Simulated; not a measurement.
Kinetic energies: the exact non-interacting value of the Kohn-Sham orbitals and orbital-free approximations, in hartree. Species: Pb3+ [Xe] 4f14 5d10 6s1; Cd25+ [Ar] 3d5; Po4+ [Hg]. All-electron calculation, non-relativistic Kohn-Sham, r2SCAN, spin-polarised, spherical densities, point nucleus; meta-GGA in the generalised Kohn-Sham scheme. Program: a radial shooting solver on a logarithmic mesh with Libxc functionals. Every spin shell is full or empty, so the densities are truly spherical. Functionals are evaluated on that one density, not self-consistently.

functional,Pb3+,Cd25+,Po4+
exact,19522.1,5097.13,20673.2
Thomas-Fermi,18630,4799.1,19737
von Weizsacker,6857.5,2338.8,7203.7
TF + vW,25488,7137.9,26941
TF + vW/9,19392,5058.9,20538
TF + vW/5,20002,5266.8,21178
LC94,19529,5096.0,20682
revAPBEK,19560,5110.2,20714
Perdew 92,19394,5059.5,20539
Pearson,19362,5037.7,20507
LKT,22604,6202.0,23909
PG1,21925,5974.0,23195
DePristo-Kress,19486,5090.5,20636
Ernzerhof,19433,5079.7,20580

Time and hardware: 3 timed runs behind this took 0.14 to 0.33 s of wall time each, on one thread (processor not recorded).
